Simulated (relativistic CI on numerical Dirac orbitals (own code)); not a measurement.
## Sensitivity of the levels of Md77+ to α and to the nuclear radius

Computed by Dirac-Coulomb-Breit CI, orbitals from a KLI potential per configuration, derivatives by finite differences, unscaled Slater integrals, QED left out (own radial code, finite nucleus).

Configuration list (outside the closed core [Ne]): 3s2 3p6 3d6, 3s2 3p5 3d7, 3s2 3p4 3d8, 3s 3p6 3d7, 3p6 3d8, 3s 3p5 3d8, 3s2 3p6 3d5 4s, 3s2 3p6 3d5 4p. Levels of other configurations are missing.

With x = (α/α₀)² − 1 an excitation energy changes as ω = ω₀ + qx; K = 2q/ω₀ is the relative enhancement. Terms are leading LS components, so labels can repeat. The field-shift factor is F = δν/δ⟨r²⟩ for the transition from the lowest level.

Lowest level 3s2 3p6 3d6 3F_4.

| Level | ω₀ (cm⁻¹) | q (cm⁻¹) | K | F (GHz/fm²) |
| --- | --- | --- | --- | --- |
| 3s2 3p6 3d6 3P_2 | 108400 | 23350 | 0.431 | -0.441 |
| 3s2 3p6 3d6 3P_0 | 365200 | 65150 | 0.357 | 13.3 |
| 3s2 3p6 3d6 5D_4 | 2372572 | 2.544e+06 | 2.14 | 318 |
| 3s2 3p6 3d6 5D_3 | 2377763 | 2.566e+06 | 2.16 | 318 |
| 3s2 3p6 3d6 5D_1 | 2443787 | 2.58e+06 | 2.11 | 320 |
| 3s2 3p6 3d6 3H_6 | 2447120 | 2.497e+06 | 2.04 | 319 |
| 3s2 3p6 3d6 3G_5 | 2457123 | 2.518e+06 | 2.05 | 319 |
| 3s2 3p6 3d6 3F_2 | 2561117 | 2.556e+06 | 2 | 317 |
| 3s2 3p6 3d6 3D_3 | 2577534 | 2.547e+06 | 1.98 | 321 |
| 3s2 3p6 3d6 3P_0 | 2679750 | 2.552e+06 | 1.9 | 322 |
| 3s2 3p6 3d6 1G_4 | 2752721 | 2.553e+06 | 1.86 | 328 |
| 3s2 3p6 3d6 3F_3 | 2778845 | 2.564e+06 | 1.85 | 327 |
| 3s2 3p6 3d6 3P_1 | 2781255 | 2.594e+06 | 1.87 | 327 |
| 3s2 3p6 3d6 1D_2 | 2786391 | 2.583e+06 | 1.85 | 328 |
| 3s2 3p6 3d6 5D_2 | 4810241 | 5.13e+06 | 2.13 | 635 |
| 3s2 3p6 3d6 5D_0 | 4840551 | 5.132e+06 | 2.12 | 640 |
| 3s2 3p6 3d6 3H_4 | 4859847 | 5.093e+06 | 2.1 | 637 |
| 3s2 3p6 3d6 5D_3 | 4901414 | 5.106e+06 | 2.08 | 637 |
| 3s2 3p6 3d6 3H_5 | 4905503 | 5.074e+06 | 2.07 | 639 |
| 3s2 3p6 3d6 1I_6 | 4929343 | 5.046e+06 | 2.05 | 640 |
| 3s2 3p6 3d6 3F_3 | 5006786 | 5.105e+06 | 2.04 | 640 |
| 3s2 3p6 3d6 3D_1 | 5023273 | 5.112e+06 | 2.04 | 637 |
| 3s2 3p6 3d6 1G_4 | 5031970 | 5.075e+06 | 2.02 | 639 |

At this charge energies of transitions that change n are usually good to better than 1 %, and those within a shell (Δn = 0) to a few per cent.
